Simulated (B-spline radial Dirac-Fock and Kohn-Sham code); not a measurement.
Method: ΔSCF Dirac-Fock with Breit, self-energy and vacuum polarisation, finite nucleus, configuration average. Computed with a radial atomic solver. Free neutral atoms.

**Question.** Order these X-ray lines by photon energy, lowest first.
A. Sb Lη
B. Ac Mα2
C. Po Mγ
D. Tc Lα1
E. Fr Mζ1
F. Zr Lβ3

**Answer.** E (2155.4 eV), F (2204.2 eV), D (2425.4 eV), C (2824.9 eV), B (2904.5 eV), A (3434.1 eV).

**Question.** Order these X-ray lines by photon energy, lowest first.
A. Cs Kβ2'
B. Xe Kβ2''
C. Md Lγ4
D. Nd Kα2
E. Fm Lγ6
F. Sm Kα1

**Answer.** E (26486.9 eV), C (28109.6 eV), B (34394.3 eV), A (35811.7 eV), D (36844.9 eV), F (40116.3 eV).
